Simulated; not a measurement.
Calculated with an electronic-structure code (gas phase, PBE0-D4/def2-TZVP geometries, no zero-point term in ΔE). CCSD(T)/CBS adds triple-zeta CCSD(T) − MP2 to the extrapolated MP2 energy (def2 sets, frozen cores). Functionals use def2-TZVPP. B3LYP here is the variant with VWN-RPA as its local correlation; programs differ in this. For Br outer-core shells are correlated without core-valence functions, which leaves a few kJ/mol of doubt a bond. Scalar relativity is left out up to krypton. One conformer a species, not always the lowest.

Reaction (ligand exchange at the Si–Br bond): `O[Si](F)(Cl)Br` + CH₃NH₂ → `CN[Si](O)(F)Cl` + HBr

`O[Si](F)(Cl)Br`:

```xyz
6

O     0.392    1.213   -0.389
Si    0.047   -0.272    0.139
F    -0.068   -0.302    1.714
Cl   -1.736   -0.917   -0.583
Br    1.677   -1.586   -0.453
H    -0.312    1.864   -0.428
```

CH₃NH₂:

Z-matrix (Å, degrees):
```
C
N 1 1.453
H 1 1.092 2 109.4
H 1 1.100 2 115.4 3 -121.6
H 1 1.092 2 109.4 3 116.8
H 2 1.012 1 110.6 3 62.6
H 2 1.012 1 110.6 3 -179.3
```

`CN[Si](O)(F)Cl`:

Z-matrix (Å, degrees):
```
C
N 1 1.451
H 1 1.095 2 112.9
H 1 1.093 2 110.8 3 121.9
H 1 1.092 2 109.6 3 -119.8
Si 2 1.687 1 124.0 3 90.8
H 2 1.008 1 114.0 3 -63.4
F 6 1.587 2 105.6 1 -179.5
O 6 1.623 2 112.4 1 57.8
Cl 6 2.037 2 115.4 1 -61.4
H 9 0.959 6 116.3 2 49.2
```

HBr:

Z-matrix (Å, degrees):
```
Br
H 1 1.420
```

| level | ΔE (kJ/mol) | difference from CCSD(T)/CBS |
| --- | --- | --- |
| PBE-D4 | 16.9 | 4.1 |
| PBE0-D4 | 15.1 | 2.3 |
| ωB97M-V | 11.4 | -1.4 |
| B2PLYP | 11.6 | -1.2 |
| PBE | 19.5 | 6.7 |
| B3LYP | 12.5 | -0.3 |
| CCSD/def2-TZVPP | 6.4 | -6.4 |
| CCSD(T)/def2-TZVPP | 7.0 | -5.8 |
| MP2/def2-QZVPP | 15.0 | 2.2 |
| SCS-MP2/def2-QZVPP | 12.6 | -0.2 |
| CCSD(T)/CBS | 12.8 | 0 |

Largest T1 diagnostic among the species: 0.010.

The D4 term adds −3.4 kJ/mol with B3LYP and −2.3 kJ/mol with PBE0; it sums over pairs of atoms, weighted by their polarisabilities, and B3LYP, whose exchange is more repulsive, gets the larger term.

CCSD(T)/CBS has its own doubt, a few kJ/mol and more with outer-core shells, so smaller differences from it don't rank the levels.

Wall-clock times of runs on species here (2 to 11 atoms): PBE-D4/def2-TZVPP single point (4 runs), 0.55 to 2.7 s each on 2 to 4 threads; B97M-V/def2-TZVPP single point (3 runs), 1.4 to 7 s each on 2 to 4 threads; CCSD(T)/def2-QZVPP single point, 6.5 s on 2 threads; MP2/def2-QZVPP single point (3 runs), 4.9 to 23 s each on 2 to 4 threads; PBE0-D4/def2-TZVP relaxation (4 runs), 2.5 to 47 s each on 2 to 4 threads; CCSD(T)/def2-TZVPP single point (4 runs), 0.89 s to 4.9 min each on 2 to 4 threads. They ran on AMD EPYC 7R13 or Arm Neoverse V2 (where recorded). Some hosts were shared with other jobs. The program was a development build.
